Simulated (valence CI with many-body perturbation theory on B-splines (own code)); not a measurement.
## Pu V: E2, M1 decay

Computed by valence CI with perturbative core correlation (CI+MBPT): four valence electrons over a frozen Dirac-Fock core [Rn], a basis of 8 s, 8 p, 9 d, 9 f, 6 g, 3 h, 2 i functions for each j, with the one-electron correlation potential Σ1, the two-electron term Σ2, the three-electron term Σ3, Breit, model QED; the open f shell's mean field enters the energy denominators; selected CI, second order for the rest, scaled by the run's own slope (own B-spline code, finite nucleus).

With an open or low-lying f shell, different configurations can be misplaced against each other by up to about 5,000 cm⁻¹. No measured spectrum was set against this ion. As an estimate, terms of the open shell hold to a few per cent of their energy, and close levels can change places. Core correlation moves these levels by up to 7100 cm⁻¹, and in measured spectra 5 to 20 % of such shifts remained as error; rates that hang on mixing are uncertain with them. Among the levels kept, up to 380 cm⁻¹ of a level comes from second order outside the variational space, and about a tenth of that is noise between levels of different J, which matters for small intervals. Only levels of the ground parity were solved; by the run's estimate the other parity begins above the list, which can be wrong where configurations are misplaced.

Lines 51 to 100 of 119 in falling wavelength, among levels below 43441 cm⁻¹, chosen from the decays that carry over 1 % of a level's rate. Wavelengths and rates use the calculated energies, so an error of 2000 cm⁻¹ moves a line at 1079 nm by 22 % and its rate by three times that or more. Electric multipoles are in the length gauge, E1 and E2 with the static RPA response of the core. S is in atomic units (e²a₀⁴ for E2 and M2, e²a₀⁶ for E3), for M1 in squared Bohr magnetons. Weak lines are less certain than strong ones. Lines between different terms over intervals too small for the method are left out, as are lines whose strength nearly cancels. Where a level lies close to another of its J and parity, the split of strength between their lines is uncertain.

Levels are named by their leading jj configuration (3d3/2^4 stands for four electrons in 3d with j = 3/2), which in mixed levels can hold well under half, so a name can repeat and another be missing. Letters in brackets count levels of one name in rising energy.

```tsv
λ vac (nm)	Upper	Lower	Type	A (s⁻¹)	S (a.u.)
1079	(5f5/2^2 5f7/2^2) J=3 [a]	(5f5/2^3 5f7/2) J=3 [a]	M1	5.63e+00	1.84e+00
1066	(5f5/2^2 5f7/2^2) J=4 [b]	(5f5/2^3 5f7/2) J=4 [a]	M1	7.16e+00	2.89e+00
1055	(5f5/2^2 5f7/2^2) J=6 [b]	(5f5/2^2 5f7/2^2) J=6 [a]	M1	3.36e+00	1.90e+00
1049	(5f5/2^3 5f7/2) J=8 [b]	(5f5/2^2 5f7/2^2) J=7 [a]	M1	4.19e+00	3.05e+00
1034	(5f5/2^2 5f7/2^2) J=2 [b]	(5f5/2^3 5f7/2) J=3 [b]	M1	2.12e-01	4.35e-02
1027	(5f5/2^3 5f7/2) J=5 [b]	(5f5/2^2 5f7/2^2) J=6 [a]	M1	1.35e+00	5.94e-01
1017	(5f5/2^2 5f7/2^2) J=1	(5f5/2^3 5f7/2) J=2 [b]	M1	1.05e+01	1.22e+00
1004	(5f5/2^4) J=2	(5f5/2^4) J=4	E2	9.92e-04	4.52e-01
962.1	(5f5/2^2 5f7/2^2) J=2 [b]	(5f5/2^3 5f7/2) J=2 [b]	M1	6.83e+00	1.13e+00
941.3	(5f5/2^2 5f7/2^2) J=5 [a]	(5f5/2^3 5f7/2) J=4 [a]	M1	1.52e+00	5.17e-01
934.9	(5f5/2 5f7/2^3) J=7 [a]	(5f5/2^2 5f7/2^2) J=6 [b]	M1	2.10e+01	9.56e+00
930.1	(5f5/2^2 5f7/2^2) J=2 [b]	(5f5/2^3 5f7/2) J=2 [a]	M1	9.63e-01	1.44e-01
916.7	(5f5/2^2 5f7/2^2) J=4 [c]	(5f5/2^3 5f7/2) J=3 [b]	M1	5.47e-01	1.40e-01
909.7	(5f5/2^3 5f7/2) J=7	(5f5/2^2 5f7/2^2) J=6 [a]	M1	1.17e+01	4.90e+00
895.3	(5f5/2^2 5f7/2^2) J=3 [b]	(5f5/2^3 5f7/2) J=3 [b]	M1	3.01e+00	5.60e-01
891.4	(5f5/2^2 5f7/2^2) J=2 [b]	(5f5/2^3 5f7/2) J=3 [a]	M1	1.44e+00	1.88e-01
890.6	(5f5/2^2 5f7/2^2) J=2 [a]	(5f5/2^3 5f7/2) J=1 [a]	M1	7.39e+00	9.67e-01
840.9	(5f5/2^2 5f7/2^2) J=3 [b]	(5f5/2^3 5f7/2) J=2 [b]	M1	1.63e+00	2.52e-01
833.3	(5f5/2^3 5f7/2) J=1 [b]	(5f5/2^3 5f7/2) J=2 [b]	M1	2.14e-01	1.38e-02
821.1	(5f5/2^4) J=0	(5f5/2^3 5f7/2) J=1 [a]	M1	1.04e-01	2.13e-03
816.4	(5f5/2^2 5f7/2^2) J=3 [b]	(5f5/2^3 5f7/2) J=2 [a]	M1	1.02e+00	1.45e-01
802.9	(5f5/2^2 5f7/2^2) J=4 [c]	(5f5/2^3 5f7/2) J=3 [a]	M1	1.73e+00	2.99e-01
779.2	(5f5/2^2 5f7/2^2) J=2 [c]	(5f5/2^3 5f7/2) J=3 [b]	M1	1.31e+01	1.15e+00
764.0	(5f5/2^2 5f7/2^2) J=1	(5f5/2^3 5f7/2) J=1 [a]	M1	8.30e+00	4.12e-01
746.9	(5f5/2^3 5f7/2) J=4 [a]	(5f5/2^4) J=4	M1	1.22e+01	1.69e+00
738.3	(5f5/2^2 5f7/2^2) J=2 [a]	(5f5/2^4) J=2	M1	6.12e-01	4.57e-02
738.0	(5f5/2^2 5f7/2^2) J=5 [b]	(5f5/2^3 5f7/2) J=4 [a]	M1	3.95e+00	6.48e-01
737.7	(5f5/2^2 5f7/2^2) J=2 [c]	(5f5/2^3 5f7/2) J=2 [b]	M1	9.25e-01	6.88e-02
735.2	(5f5/2^2 5f7/2^2) J=9	(5f5/2^3 5f7/2) J=8 [a]	M1	6.25e+00	1.75e+00
732.5	(5f5/2^2 5f7/2^2) J=2 [b]	(5f5/2^3 5f7/2) J=1 [a]	M1	1.02e+01	7.41e-01
727.0	(5f5/2^2 5f7/2^2) J=6 [b]	(5f5/2^3 5f7/2) J=5 [a]	M1	1.84e+01	3.40e+00
725.9	(5f5/2^2 5f7/2^2) J=4 [c]	(5f5/2^3 5f7/2) J=4 [a]	M1	7.84e+00	1.00e+00
718.7	(5f5/2^2 5f7/2^2) J=2 [c]	(5f5/2^3 5f7/2) J=2 [a]	M1	1.09e+01	7.50e-01
718.3	(5f5/2^2 5f7/2^2) J=5 [c]	(5f5/2^3 5f7/2) J=4 [a]	M1	2.75e+00	4.15e-01
713.5	(5f5/2^3 5f7/2) J=5 [b]	(5f5/2^3 5f7/2) J=5 [a]	M1	2.56e+00	3.80e-01
712.4	(5f5/2^2 5f7/2^2) J=3 [b]	(5f5/2^3 5f7/2) J=4 [a]	M1	7.41e-01	6.95e-02
695.4	(5f5/2^2 5f7/2^2) J=2 [c]	(5f5/2^3 5f7/2) J=3 [a]	M1	2.24e+00	1.40e-01
689.8	(5f5/2^4) J=0	(5f5/2^4) J=2	E2	4.92e-02	6.86e-01
685.1	(5f5/2^2 5f7/2^2) J=4 [a]	(5f5/2^3 5f7/2) J=5 [a]	M1	1.78e+00	1.91e-01
682.1	(5f5/2^2 5f7/2^2) J=5 [a]	(5f5/2^2 5f7/2^2) J=6 [a]	M1	2.28e+00	2.95e-01
679.9	(5f5/2^3 5f7/2) J=3 [a]	(5f5/2^4) J=4	M1	7.37e-01	6.01e-02
677.6	(5f5/2^2 5f7/2^2) J=2 [d]	(5f5/2^3 5f7/2) J=2 [b]	M1	2.76e+00	1.59e-01
675.1	(5f5/2^2 5f7/2^2) J=6 [c]	(5f5/2^2 5f7/2^2) J=7 [a]	M1	1.71e+00	2.53e-01
655.4	(5f5/2^3 5f7/2) J=1 [b]	(5f5/2^3 5f7/2) J=1 [a]	M1	2.32e-01	7.25e-03
649.1	(5f5/2^2 5f7/2^2) J=1	(5f5/2^4) J=2	M1	2.49e-01	7.56e-03
647.0	(5f5/2^2 5f7/2^2) J=0 [a]	(5f5/2^3 5f7/2) J=1 [a]	M1	3.78e+00	3.79e-02
626.2	(5f5/2^2 5f7/2^2) J=2 [b]	(5f5/2^4) J=2	M1	6.18e-01	2.81e-02
625.3	(5f5/2^2 5f7/2^2) J=8 [a]	(5f5/2^2 5f7/2^2) J=7 [a]	M1	1.77e+00	2.72e-01
615.2	(5f5/2^3 5f7/2) J=3 [b]	(5f5/2^4) J=4	M1	1.64e+00	9.93e-02
595.1	(5f5/2 5f7/2^3) J=7 [a]	(5f5/2^2 5f7/2^2) J=7 [a]	M1	1.10e+00	1.29e-01
```

Run time: the calculation behind this took 11 min on one thread of Intel Xeon at 2.3 GHz. The host was shared with other jobs.
